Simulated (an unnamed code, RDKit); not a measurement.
Species: sum formula SiNH5, net charge 0, singlet state. SMILES: [SiH3]N

Atoms: Si1, N2, H3, H4, H5, H6, H7. Bonds: Si1-N2, Si1-H3, Si1-H4, Si1-H5, N2-H6, N2-H7.

Optimised bond lengths (Å) and angles (degrees) at several levels: MMFF94 with RDKit; UFF with RDKit; PBE/def2-TZVP with the unnamed code; PBE0/def2-TZVP with the unnamed code; MP2/def2-TZVP with the unnamed code.

```json
[
 {"coordinate": "Si1-N2", "MMFF94": "1.695", "UFF": "1.789", "PBE/def2-TZVP": "[?]", "PBE0/def2-TZVP": "1.720", "MP2/def2-TZVP": "1.726"},
 {"coordinate": "Si1-H3", "MMFF94": "1.477", "UFF": "1.470", "PBE/def2-TZVP": "[?]", "PBE0/def2-TZVP": "1.486", "MP2/def2-TZVP": "1.477"},
 {"coordinate": "Si1-H5", "MMFF94": "1.477", "UFF": "1.471", "PBE/def2-TZVP": "[?]", "PBE0/def2-TZVP": "1.494", "MP2/def2-TZVP": "1.485"},
 {"coordinate": "N2-H6", "MMFF94": "1.016", "UFF": "1.044", "PBE/def2-TZVP": "[?]", "PBE0/def2-TZVP": "1.007", "MP2/def2-TZVP": "1.009"},
 {"coordinate": "N2-Si1-H3", "MMFF94": "107.8", "UFF": "109.5", "PBE/def2-TZVP": "[?]", "PBE0/def2-TZVP": "107.9", "MP2/def2-TZVP": "107.8"},
 {"coordinate": "N2-Si1-H5", "MMFF94": "105.9", "UFF": "109.5", "PBE/def2-TZVP": "[?]", "PBE0/def2-TZVP": "116.0", "MP2/def2-TZVP": "115.9"},
 {"coordinate": "H3-Si1-H4", "MMFF94": "113.0", "UFF": "109.5", "PBE/def2-TZVP": "110.5", "PBE0/def2-TZVP": "110.5", "MP2/def2-TZVP": "110.8"},
 {"coordinate": "H3-Si1-H5", "MMFF94": "111.0", "UFF": "109.5", "PBE/def2-TZVP": "107.3", "PBE0/def2-TZVP": "107.3", "MP2/def2-TZVP": "107.3"},
 {"coordinate": "Si1-N2-H6", "MMFF94": "109.0", "UFF": "106.7", "PBE/def2-TZVP": "[?]", "PBE0/def2-TZVP": "119.6", "MP2/def2-TZVP": "119.5"}
]
```

Q: Fill in the missing entries.

A: 
- Si1-N2, PBE/def2-TZVP: 1.737
- Si1-H3, PBE/def2-TZVP: 1.495
- Si1-H5, PBE/def2-TZVP: 1.504
- N2-H6, PBE/def2-TZVP: 1.017
- N2-Si1-H3, PBE/def2-TZVP: 107.6
- N2-Si1-H5, PBE/def2-TZVP: 116.6
- Si1-N2-H6, PBE/def2-TZVP: 118.3
